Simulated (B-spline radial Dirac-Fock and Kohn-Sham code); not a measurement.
## The M5-N45N45 Auger spectrum of Rn³⁵⁺

System: radon as Rn³⁵⁺, configuration [Kr] 4d10 4f5.

Model: Dirac-Fock ΔSCF + Breit + QED. Program: a radial finite-basis atomic code. The two-hole levels come from diagonalising the Coulomb interaction among the jj configurations; intensities are independent-particle Coulomb rates. Kinetic energies are from the vacuum level. No correlation. Open outer shells are spectators and are not coupled to the holes.

```tsv
kinetic energy (eV)	J	leading jj holes (weight)	leading LS term (weight)	intensity (%)
635.0	0	N4N4 (0.99)	¹S0 (0.51)	0.3
646.9	2	N4N4 (0.99)	³F2 (0.60)	0.6
677.2	4	N4N5 (0.99)	¹G4 (0.86)	21.4
678.1	1	N4N5 (1.00)	³P1 (1.00)	6.3
680.1	2	N4N5 (0.99)	³P2 (0.51)	9.7
684.7	3	N4N5 (1.00)	³F3 (1.00)	10.2
705.1	0	N5N5 (0.99)	³P0 (0.51)	5.6
714.6	2	N5N5 (1.00)	¹D2 (0.49)	19.1
718.8	4	N5N5 (0.99)	³F4 (0.86)	26.8
```

The strongest line, by its leading LS label ³F4, lies at 718.8 eV. The mean weight of the leading component is 0.99 in jj and 0.71 in LS coupling, so jj labels describe these levels better.

Values without a named source are computed, but for edge energies of neutral atoms, which are taken from tables.
